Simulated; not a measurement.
**Nudged elastic band run: Cl$_{2}$FH$_{3}$HfO**

Input:

```yaml
crystal:
  periodic: [false, false, false]
  atoms:
    - { symbol: Hf, position_ang: [-0.258116, 0.83037, -0.278729] }
    - { symbol: F, position_ang: [0.97769, 0.274524, -1.617295] }
    - { symbol: Cl, position_ang: [-2.341466, -0.224516, -0.58091] }
    - { symbol: Cl, position_ang: [-0.537477, 3.156078, -0.455163] }
    - { symbol: O, position_ang: [0.432226, 0.440023, 1.439333] }
    - { symbol: H, position_ang: [0.763102, -2.248995, -0.622136] }
    - { symbol: H, position_ang: [0.177354, -2.471891, -0.190663] }
    - { symbol: H, position_ang: [0.786785, 0.244409, 2.305463] }
basis:
  gaussian: { orbitals: def2-SVP }
hamiltonian:
  xc: pbe0
  dispersion: d4
neb:
  order_check: false
  images: 9
  f_tol: 0.05
  max_iterations: 28
  final_atoms:
    - { symbol: Hf, position_ang: [-0.26132778, 0.83696073, -0.27681132] }
    - { symbol: F, position_ang: [1.03059234, 0.43496581, -1.61556601] }
    - { symbol: Cl, position_ang: [-0.73316171, 3.13599017, -0.38056593] }
    - { symbol: Cl, position_ang: [-2.24928743, -0.37242146, -0.64652056] }
    - { symbol: O, position_ang: [0.44327944, 0.43940214, 1.43378384] }
    - { symbol: H, position_ang: [0.86223912, -2.29789177, -0.49097258] }
    - { symbol: H, position_ang: [0.12758943, -2.4164113, -0.32984494] }
    - { symbol: H, position_ang: [0.78017458, 0.23940769, 2.30639749] }
  initial_path:
    images:
      - { positions_ang: [[-0.258116, 0.83037, -0.278729], [0.97769, 0.274524, -1.617295], [-2.341466, -0.224516, -0.58091], [-0.537477, 3.156078, -0.455163], [0.432226, 0.440023, 1.439333], [0.763102, -2.248995, -0.622136], [0.177354, -2.471891, -0.190663], [0.786785, 0.244409, 2.305463]] }
      - { positions_ang: [[-0.29062923, 0.7438374, -0.21802014], [1.000885, 0.01281508, -1.58055097], [-2.22872486, -0.10728107, -0.82543457], [-0.69783119, 2.99799326, -0.18968383], [0.55641796, 0.45766225, 1.38351129], [0.70282835, -2.14562016, -0.63179803], [0.10734981, -2.39354714, -0.15285054], [0.84980215, 0.43414237, 2.2147268]] }
      - { positions_ang: [[-0.32314246, 0.65730481, -0.15731129], [1.02408001, -0.24889384, -1.54380695], [-2.11598371, 0.00995387, -1.06995915], [-0.85818537, 2.83990852, 0.07579535], [0.68060993, 0.4753015, 1.32768958], [0.64255469, -2.04224532, -0.64146005], [0.03734563, -2.31520328, -0.11503809], [0.9128193, 0.62387574, 2.1239906]] }
      - { positions_ang: [[-0.35565569, 0.57077221, -0.09660243], [1.04727501, -0.51060276, -1.50706292], [-2.00324257, 0.1271888, -1.31448372], [-1.01853956, 2.68182378, 0.34127452], [0.80480189, 0.49294075, 1.27186787], [0.58228104, -1.93887048, -0.65112208], [-0.03265856, -2.23685942, -0.07722563], [0.97583645, 0.81360911, 2.03325439]] }
      - { positions_ang: [[-0.38816892, 0.48423961, -0.03589357], [1.07047002, -0.77231167, -1.4703189], [-1.89050142, 0.24442374, -1.55900829], [-1.17889375, 2.52373905, 0.60675369], [0.92899385, 0.51058, 1.21604616], [0.52200738, -1.83549564, -0.6607841], [-0.10266275, -2.15851556, -0.03941317], [1.03885359, 1.00334248, 1.94251819]] }
      - { positions_ang: [[-0.42068215, 0.39770701, 0.02481528], [1.09366502, -1.03402059, -1.43357487], [-1.77776028, 0.36165867, -1.80353286], [-1.33924794, 2.36565431, 0.87223286], [1.05318582, 0.52821925, 1.16022445], [0.46173373, -1.7321208, -0.67044613], [-0.17266694, -2.0801717, -0.00160072], [1.10187074, 1.19307585, 1.85178199]] }
      - { positions_ang: [[-0.38881128, 0.48555776, -0.03551004], [1.08105048, -0.74022331, -1.4699731], [-1.56884056, 0.91652497, -1.51893948], [-1.52125583, 1.81803916, 0.56848218], [0.93120454, 0.51045583, 1.21493633], [0.54183481, -1.845275, -0.63455142], [-0.11261566, -2.14741962, -0.06724956], [1.03753151, 1.00234221, 1.94270509]] }
      - { positions_ang: [[-0.3569404, 0.5734085, -0.09583536], [1.06843595, -0.44642603, -1.50637133], [-1.35992085, 1.47139127, -1.23434609], [-1.70326373, 1.270424, 0.26473149], [0.80922327, 0.49269241, 1.2696482], [0.62193589, -1.95842919, -0.59865671], [-0.05256439, -2.21466754, -0.1328984], [0.97319228, 0.81160858, 2.03362819]] }
      - { positions_ang: [[-0.32506953, 0.66125924, -0.15616068], [1.05582141, -0.15262875, -1.54276955], [-1.15100114, 2.02625757, -0.9497527], [-1.88527163, 0.72280885, -0.03901919], [0.68724199, 0.47492898, 1.32436008], [0.70203696, -2.07158338, -0.562762], [0.00748688, -2.28191546, -0.19854725], [0.90885304, 0.62087495, 2.12455129]] }
      - { positions_ang: [[-0.29319865, 0.74910998, -0.216486], [1.04320688, 0.14116853, -1.57916778], [-0.94208142, 2.58112387, -0.66515931], [-2.06727953, 0.1751937, -0.34276987], [0.56526072, 0.45716556, 1.37907196], [0.78213804, -2.18473758, -0.52686729], [0.06753815, -2.34916338, -0.26419609], [0.84451381, 0.43014132, 2.21547439]] }
      - { positions_ang: [[-0.26132778, 0.83696073, -0.27681132], [1.03059234, 0.43496581, -1.61556601], [-0.73316171, 3.13599017, -0.38056593], [-2.24928743, -0.37242146, -0.64652056], [0.44327944, 0.43940214, 1.43378384], [0.86223912, -2.29789177, -0.49097258], [0.12758943, -2.4164113, -0.32984494], [0.78017458, 0.23940769, 2.30639749]] }
```

Run as:

```bash
$ dft run input.yaml --threads 2 --pin off --max-ram 3072MiB --backend cpu --events-out ev --progress --plain --runs-dir out
```

Output, in part (warnings, iteration lines):

```
NEB end point (image 0): max|allowed force component| = 1.833e-2 eV/Å (the criterion of neb.relax_end_points is 1.000e-2)
NEB end point (image 10): max|allowed force component| = 3.733e-2 eV/Å (the criterion of neb.relax_end_points is 1.000e-2)
NEB iter   1: max|band force component| = 7.835e1 eV/Å  barrier→ = 42.5686 eV  barrier← = 42.5685 eV  Δτ_max = 0.2000 Å  (326 SCF iters)
NEB iter   2: max|band force component| = 6.499e1 eV/Å  barrier→ = 31.6171 eV  barrier← = 31.6171 eV  Δτ_max = 0.2000 Å  (338 SCF iters)
NEB iter   3: max|band force component| = 3.061e1 eV/Å  barrier→ = 14.3195 eV  barrier← = 14.3194 eV  Δτ_max = 0.1982 Å  (326 SCF iters)
NEB iter   4: max|band force component| = 1.523e1 eV/Å  barrier→ = 6.8096 eV  barrier← = 6.8095 eV  Δτ_max = 0.2000 Å  (309 SCF iters)
NEB iter   5: max|band force component| = 6.694e0 eV/Å  barrier→ = 3.3836 eV  barrier← = 3.3835 eV  Δτ_max = 0.2000 Å  (304 SCF iters)
NEB iter   6: max|band force component| = 2.905e0 eV/Å  barrier→ = 2.2675 eV  barrier← = 2.2674 eV  Δτ_max = 0.2000 Å  (295 SCF iters)
NEB iter   7: max|band force component| = 3.692e0 eV/Å  barrier→ = 2.3229 eV  barrier← = 2.3228 eV  Δτ_max = 0.1015 Å  (304 SCF iters)
NEB iter   8: max|band force component| = 1.026e0 eV/Å  barrier→ = 2.2433 eV  barrier← = 2.2433 eV  Δτ_max = 0.2000 Å  (287 SCF iters)
NEB iter   9: max|band force component| = 3.995e0 eV/Å  barrier→ = 2.0573 eV  barrier← = 2.0572 eV  Δτ_max = 0.1021 Å  (291 SCF iters)
NEB iter  10: max|band force component| = 9.865e-1 eV/Å  barrier→ = 1.9026 eV  barrier← = 1.9025 eV  Δτ_max = 0.1985 Å  (285 SCF iters)
NEB iter  11: max|band force component| = 4.995e-1 eV/Å  barrier→ = 1.8779 eV  barrier← = 1.8778 eV  CI = image 5  Δτ_max = 0.2000 Å  (296 SCF iters)
NEB iter  12: max|band force component| = 4.482e-1 eV/Å  barrier→ = 1.8488 eV  barrier← = 1.8487 eV  CI = image 5  Δτ_max = 0.1891 Å  (280 SCF iters)
NEB iter  13: max|band force component| = 2.448e-1 eV/Å  barrier→ = 1.8299 eV  barrier← = 1.8298 eV  CI = image 5  Δτ_max = 0.1975 Å  (279 SCF iters)
NEB iter  14: max|band force component| = 2.199e-1 eV/Å  barrier→ = 1.8183 eV  barrier← = 1.8182 eV  CI = image 5  Δτ_max = 0.1374 Å  (281 SCF iters)
NEB iter  15: max|band force component| = 2.358e-1 eV/Å  barrier→ = 1.8109 eV  barrier← = 1.8108 eV  CI = image 5  Δτ_max = 0.0706 Å  (280 SCF iters)
NEB iter  16: max|band force component| = 2.090e-1 eV/Å  barrier→ = 1.8051 eV  barrier← = 1.8051 eV  CI = image 5  Δτ_max = 0.0707 Å  (277 SCF iters)
NEB iter  17: max|band force component| = 2.039e-1 eV/Å  barrier→ = 1.8006 eV  barrier← = 1.8005 eV  CI = image 5  Δτ_max = 0.0708 Å  (279 SCF iters)
NEB iter  18: max|band force component| = 1.276e-1 eV/Å  barrier→ = 1.7956 eV  barrier← = 1.7956 eV  CI = image 5  Δτ_max = 0.0705 Å  (279 SCF iters)
NEB iter  19: max|band force component| = 9.457e-2 eV/Å  barrier→ = 1.7906 eV  barrier← = 1.7906 eV  CI = image 5  Δτ_max = 0.0708 Å  (279 SCF iters)
NEB iter  20: max|band force component| = 1.242e-1 eV/Å  barrier→ = 1.7857 eV  barrier← = 1.7857 eV  CI = image 5  Δτ_max = 0.0347 Å  (274 SCF iters)
NEB iter  21: max|band force component| = 1.257e-1 eV/Å  barrier→ = 1.7835 eV  barrier← = 1.7835 eV  CI = image 5  Δτ_max = 0.0347 Å  (281 SCF iters)
NEB iter  22: max|band force component| = 1.263e-1 eV/Å  barrier→ = 1.7814 eV  barrier← = 1.7814 eV  CI = image 5  Δτ_max = 0.0347 Å  (284 SCF iters)
NEB iter  23: max|band force component| = 1.197e-1 eV/Å  barrier→ = 1.7793 eV  barrier← = 1.7792 eV  CI = image 5  Δτ_max = 0.0347 Å  (287 SCF iters)
NEB iter  24: max|band force component| = 1.270e-1 eV/Å  barrier→ = 1.7772 eV  barrier← = 1.7772 eV  CI = image 5  Δτ_max = 0.0694 Å  (285 SCF iters)
NEB iter  25: max|band force component| = 1.510e-1 eV/Å  barrier→ = 1.7738 eV  barrier← = 1.7737 eV  CI = image 5  Δτ_max = 0.1371 Å  (279 SCF iters)
NEB iter  26: max|band force component| = 1.735e-1 eV/Å  barrier→ = 1.7729 eV  barrier← = 1.7729 eV  CI = image 5  Δτ_max = 0.1962 Å  (274 SCF iters)
NEB iter  27: max|band force component| = 1.809e-1 eV/Å  barrier→ = 1.7727 eV  barrier← = 1.7727 eV  CI = image 5  Δτ_max = 0.1999 Å  (284 SCF iters)
NEB iter  28: max|band force component| = 3.404e-1 eV/Å  barrier→ = 1.7728 eV  barrier← = 1.7728 eV  CI = image 5  Δτ_max = 0.1009 Å  (288 SCF iters)
Error: NEB band did not converge after 28 iterations: max|band force component| = 3.40e-1 eV/Å (threshold 5.0e-2); raise `neb.max_iterations` in a new run, which can start from the last band evaluated (`neb.initial_path`, with `crystal.atoms` and `neb.final_atoms` set to its first and last images), …
```

The run ended unconverged. The band didn't meet its force threshold, so its energies are provisional: the largest band force was still 0.34 eV/Å, and over the last iterations the top stayed at 1.77 eV. Neighbouring images lie up to 1.7 Å apart, so the band is torn or far too coarse.

Final band:

```csv
image,path coordinate (Å),energy (kcal/mol)
0,0.00,0.0
1,1.69,0.6
2,3.38,1.0
3,5.07,2.4
4,6.76,17.1
5,8.44,40.9
6,9.40,30.3
7,10.36,14.6
8,11.33,4.9
9,12.30,0.6
10,13.27,0.0
```

Run time: 18 min on 2 threads of AMD EPYC 7R13 Processor (Zen 3), with other jobs on the host, peak memory 0.32 GiB.
